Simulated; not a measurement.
Zn, singlet.

The program was given this input:
Input:
```yaml
crystal:
  periodic: [false, false, false]
  atoms:
    - {symbol: Zn, position_ang: [0.00000000, 0.00000000, 0.00000000]}
basis:
  gaussian:
    orbitals: 6-31G__.json
hamiltonian:
  xc: hf
```
The basis file holds 6-31G** in the JSON format of the Basis Set Exchange.

### Question
Give the number of basis functions at the level HF/6-31G** run with an electronic-structure code.

### Answer
36

### Question
Give the total energy at the level HF/6-31G**.

### Answer
-1777.4828 Eh
